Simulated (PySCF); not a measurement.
## [Ce(CO3)]2+ at several levels of theory

Computed with PySCF 2.14.0 (density fitting, no spin-orbit coupling) at the geometry relaxed with PBE0:

```xyz
5
[Ce(CO3)]2+ (singlet)
Ce    0.0000    0.0000   -0.5298
O     1.0842    0.0000    1.1326
O    -1.0842    0.0000    1.1326
C     0.0000    0.0000    2.0508
O     0.0000    0.0000    3.2003
```

| level | basis | state | HOMO (eV) | gap (eV) | charge on Ce1 (e) | population of f-type functions on Ce1 (polarisation alone where 4f lies in the core) | dipole about the centre of mass (D) | largest force component (eV/Å) |
| --- | --- | --- | --- | --- | --- | --- | --- | --- |
| PBE0 | Ce lcecp-2-SVP with ECP46, O def2-SVP, C def2-SVP | singlet | – | – | 2.13 | 0.14 | 8.41 | 0.01 |
| B3LYP | the same | singlet | – | – | 2.09 | 0.14 | 8.25 | 0.81 |
| PBE0 | Ce lcecp-2-TZVP with ECP46, O def2-TZVP, C def2-TZVP | singlet | – | – | 2.22 | 0.14 | 8.47 | 0.43 |

In the lcecp rows the 4f levels are missing from HOMO and gap, and the state counts the valence alone.

Charges are Mulliken's, which hang on the basis. The relaxation used the grid (50, 194), these runs (75, 302) or, all-electron (x2c bases, spin-free X2C Hamiltonian), (99, 590).

What does BP86 with Ce lcecp-2-SVP with ECP46, O def2-SVP, C def2-SVP give here?

state singlet, charge on Ce1 (e) 2.01, population of f-type functions on Ce1 (polarisation alone where 4f lies in the core) 0.13, dipole about the centre of mass (D) 7.50, largest force component (eV/Å) 1.80. Time: 4.4 s on 2 threads of Arm Neoverse V1, with other jobs on the host, from an already converged density.
